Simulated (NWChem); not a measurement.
```csv
,SMILES,formula,geometry optimised at
A,C(SC=C=C)=O,C4H4OS,PBE0/def2-SVP
B,C[SiH2]Br,CH5BrSi,PBE0/def2-SVP
C,C[SiH](N)N,CH8N2Si,B3LYP/6-31G* (spherical d)
D,C(=C(Cl)Cl)=C(F)F,C3Cl2F2,PBE-D3(BJ)/def2-SVP
```

**Question.** Rank by solvation free energy in water, lowest first, as NWChem gives it at PBE/def2-SVP with SMD on gas-phase geometries. Flexible species stand in one conformer each, which need not be the lowest.

**Answer.** C (-1.8 kcal/mol), A (-0.3 kcal/mol), B (0.5 kcal/mol), D (3.5 kcal/mol)
